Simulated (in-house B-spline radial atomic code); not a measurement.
How G0W0 and RPA depend on the start: Po⁵⁺

Configuration [Xe] 4f14 5d10 6s1, highest spin. Computed with a B-spline radial code for spherical atoms: all electrons, scalar-relativistic (spin-free one-electron X2C), finite nucleus, each spin shell either full or empty, empty states to l = 9 with an (l + 1/2)⁻⁴ tail; G0W0 by contour deformation at full frequency.

Without the two-electron picture change, the correlation of inner shells comes somewhat too large for so heavy an element.

```json
{"start": "Hartree-Fock", "mean-field 6s up (eV)": "-69.39", "G0W0 (eV)": "-71.42", "QP weight": "0.981", "RPA correlation (Eh)": "-6.7981"}
{"start": "LDA VWN5", "mean-field 6s up (eV)": "-66.49", "G0W0 (eV)": "-71.96", "QP weight": "0.969", "RPA correlation (Eh)": "-7.2224"}
{"start": "PBE", "mean-field 6s up (eV)": "-65.99", "G0W0 (eV)": "-71.88", "QP weight": "0.969", "RPA correlation (Eh)": "-7.2157"}
{"start": "PBE0", "mean-field 6s up (eV)": "-67.08", "G0W0 (eV)": "-71.74", "QP weight": "0.973", "RPA correlation (Eh)": "-7.1029"}
{"start": "r2SCAN", "mean-field 6s up (eV)": "-66.15", "G0W0 (eV)": "-71.79", "QP weight": "0.971", "RPA correlation (Eh)": "-7.14"}
{"start": "HSE06", "mean-field 6s up (eV)": "-66.67", "G0W0 (eV)": "?", "QP weight": "?", "RPA correlation (Eh)": "?"}
{"start": "B3LYP (VWN-RPA)", "mean-field 6s up (eV)": "-67.10", "G0W0 (eV)": "-71.84", "QP weight": "0.972", "RPA correlation (Eh)": "-7.127"}
{"start": "SCAN", "mean-field 6s up (eV)": "-66.23", "G0W0 (eV)": "-71.77", "QP weight": "0.971", "RPA correlation (Eh)": "-7.1436"}
{"start": "TPSS", "mean-field 6s up (eV)": "-65.69", "G0W0 (eV)": "?", "QP weight": "?", "RPA correlation (Eh)": "?"}
{"start": "BHandHLYP", "mean-field 6s up (eV)": "-68.21", "G0W0 (eV)": "-71.67", "QP weight": "0.976", "RPA correlation (Eh)": "-6.9974"}
{"start": "CAM-B3LYP", "mean-field 6s up (eV)": "-68.78", "G0W0 (eV)": "-71.79", "QP weight": "0.975", "RPA correlation (Eh)": "-7.0907"}
{"start": "LC-wPBE", "mean-field 6s up (eV)": "-70.00", "G0W0 (eV)": "-71.71", "QP weight": "0.977", "RPA correlation (Eh)": "-7.1078"}
{"start": "wB97X", "mean-field 6s up (eV)": "-69.19", "G0W0 (eV)": "-71.63", "QP weight": "0.977", "RPA correlation (Eh)": "-7.0766"}
{"start": "PBEsol", "mean-field 6s up (eV)": "-66.09", "G0W0 (eV)": "-71.90", "QP weight": "0.969", "RPA correlation (Eh)": "-7.2184"}
{"start": "BLYP", "mean-field 6s up (eV)": "-66.07", "G0W0 (eV)": "-71.96", "QP weight": "0.969", "RPA correlation (Eh)": "-7.2176"}
{"start": "r2SCAN0", "mean-field 6s up (eV)": "-67.28", "G0W0 (eV)": "-71.70", "QP weight": "0.974", "RPA correlation (Eh)": "-7.0513"}
{"start": "LDA exchange-only", "mean-field 6s up (eV)": "-65.20", "G0W0 (eV)": "-72.04", "QP weight": "0.969", "RPA correlation (Eh)": "-7.222"}
```

(1) What G0W0 level, weight and RPA correlation energy follow from the HSE06 start?

(2) What G0W0 level, weight and RPA correlation energy follow from the TPSS start?

(3) How much of the dependence on the start does G0W0 remove?

## Answers

(1) G0W0 level -71.77 eV, weight 0.972, RPA correlation -7.1096 hartree.

(2) G0W0 level -71.85 eV, weight 0.970, RPA correlation -7.1976 hartree.

(3) The mean-field levels span 4.8 eV and the G0W0 levels 0.619 eV. Against 69.1 ± 2 eV (NIST, tabulated theory) the G0W0 removal energies are off by +2.32 to +2.94 eV, with spin-orbit coupling, Breit and QED terms left out.

Cost: 15 timed runs behind this took 9.8 to 14 s of wall time each (median 12 s), on one thread (processor not recorded).
